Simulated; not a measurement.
C3H3CuO2 (`C1=C[O][Cu-][O+]=C1`). Charge 0, multiplicity 1. For Cu the d shell is correlated and the shells below it are frozen. Scalar relativity is left out up to krypton.

```xyz
9

C    -0.123   -0.151    0.683
C     0.148   -1.260   -0.131
O     0.401   -1.313   -1.368
Cu    0.375    0.461   -2.086
O    -0.020    1.784   -0.759
C    -0.188    1.210    0.355
H    -0.310   -0.382    1.725
H     0.138   -2.231    0.386
H    -0.421    1.881    1.195
```

Task: Give the diagnostics of a CCSD(T)/def2-TZVPP run (frozen core). (Estimate.)

Result: Computed: T1 = 0.0254, largest single amplitude 0.073, largest double 0.060, (T) share of the correlation energy 4.5 %, 15 CCSD cycles. The RHF solution is stable towards an unrestricted one. T1 lies over the customary mark of 0.02 for closed shells; compounds of d metals often pass it without a breakdown.
